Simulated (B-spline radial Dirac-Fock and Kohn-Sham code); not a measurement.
Compton profile of Es⁹⁶⁺

System: Es⁹⁶⁺, configuration [He] 2s1.

Input of the calculation (task.json; shells as n, l, electrons):

```json
{"items": [{
  "Z": 99,
  "q": 96,
  "cfg": [[1, 0, 2], [2, 0, 1]],
  "A": 252,
  "rrms": 5.8505,
  "do": ["scatter"],
  "s": [0.0, 0.05, 0.06, 0.08, 0.09, 0.12, 0.14, 0.18, 0.22, 0.27, 0.33, 0.41, 0.5, 0.62, 0.77, 0.94, 1.16, 1.43, 1.77, 2.18, 2.68, 3.31, 4.07],
  "pz": [0, 0.1, 0.2, 0.3, 0.4, 0.5, 0.6, 0.8, 1.0, 1.2, 1.4, 1.6, 1.8, 2.0, 2.5, 3.0, 4.0, 5.0, 7.0, 10.0, 15.0, 20.0, 30.0, 40.0, 60.0, 100.0],
  "hv_scatter": [1000, 2000, 5000, 10000, 17479.3, 30000, 100000, 200000]
}]}
```

Command: `python xray_run.py task.json out`

Method: the impulse approximation on Dirac-Fock densities. Computed with a radial finite-basis atomic code. pz is in atomic units of momentum; subshell profiles are per electron, for a selection of subshells; open shells are spread over both j values by their weights.

```
 pz   J total  J 1s1/2   J 2s1/2
  0   0.03574  0.00654    0.0227
1.2   0.03567  0.00654    0.0226
1.4   0.03564  0.00654    0.0226
1.6   0.03561  0.00654    0.0225
1.8   0.03558  0.00654    0.0225
  2   0.03554  0.00654    0.0225
2.5   0.03542  0.00653    0.0224
  3   0.03528  0.00653    0.0222
  4   0.03492  0.00652    0.0219
  5   0.03447  0.00651    0.0215
  7   0.03332  0.00647    0.0204
 10   0.03107  0.00640    0.0183
 15   0.02651  0.00623    0.0140
 20   0.02184  0.00601   0.00983
 30   0.01468  0.00543   0.00383
 40   0.01082  0.00474   0.00133
 60  0.007344  0.00338  0.000581
100  0.003450  0.00152  0.000410
```

J(0) = 0.03574. The 2s1/2 subshell gives the largest part, 63 %.

Mean momentum ⟨p⟩ by subshell (a.u.): 1s1/2 130, 2s1/2 48.2.
